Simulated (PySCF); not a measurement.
## Electron correlation in Md⁺ (mendelevium, charge +1)

[Rn] 5f13 6d1, one real determinant (an excited configuration). Computed with PySCF 2.14 in cc-pVDZ-X2C (9s8p6d4f1g, 100 functions), with scalar relativity by spin-free X2C-1e. Frozen: [Kr] 4d10 4f14; 40 electrons correlated.

MP2 pair energies summed by pair of shells (mhartree):

| pair | energy | share (%) |
| --- | --- | --- |
| 5f-5f | -426.49 | 32.9 |
| 5f-6p | -292.87 | 22.6 |
| 5d-5f | -176.31 | 13.6 |
| 6p-6p | -90.68 | 7.0 |
| 5f-6s | -56.55 | 4.4 |
| 5d-5d | -49.85 | 3.8 |
| 5d-6p | -44.18 | 3.4 |
| 5p-5f | -28.25 | 2.2 |
| 5p-5d | -22.95 | 1.8 |
| 6s-6p | -22.01 | 1.7 |
| 5d-6s | -19.90 | 1.5 |
| 5f-6d | -17.56 | 1.4 |
| 6p-6d | -16.59 | 1.3 |
| 5p-6p | -5.55 | 0.4 |
| 5p-5p | -5.41 | 0.4 |
| 5s-5d | -4.10 | 0.3 |
| 5s-5f | -4.05 | 0.3 |
| 6s-6s | -4.00 | 0.3 |
| 5p-6s | -2.88 | 0.2 |
| 5s-5p | -2.36 | 0.2 |
| 5d-6d | -1.47 | 0.1 |
| 6s-6d | -1.38 | 0.1 |
| 5s-5s | -0.41 | 0.0 |
| 5s-6p | -0.39 | 0.0 |
| 5s-6s | -0.18 | 0.0 |
| 5p-6d | -0.12 | 0.0 |
| 5s-6d | -0.01 | 0.0 |

Total MP2 correlation energy: -1296.5 mhartree.

Same-spin part -507.61 and opposite-spin part -788.87 mhartree; SCS-MP2 scales them by 1/3 and 6/5 to -1115.8 mhartree.

The reference is one real determinant that mixes LS terms of this configuration.

This basis was not built for core-valence correlation, so the inner-shell part is incomplete.
